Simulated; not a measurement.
Np8+, 85 electrons, occupied as [Hg] 5f1 6p4. Calculated with a radial shooting solver on a logarithmic mesh with Libxc functionals: non-relativistic Kohn-Sham, LB94 model potential, spin-polarised, spherical densities, point nucleus; open shells are filled with parallel spins first (spin-orbit coupling, left out, can overturn this in heavy ions); relativity is left out, which matters for an element this heavy.

X-ray form factor f0, the Fourier transform of the density (f0(0) = 85):

sin(theta)/lambda (1/angstrom),f0 (electrons)
0.05,84.353
0.1,82.501
0.15,79.687
0.2,76.237
0.25,72.482
0.3,68.691
0.4,61.615
0.5,55.502
0.6,50.226
0.8,41.613
1,35.119
1.25,28.900
1.5,23.868
2,16.951

The run behind this took 0.53 s (wall time) on one thread (processor not recorded).
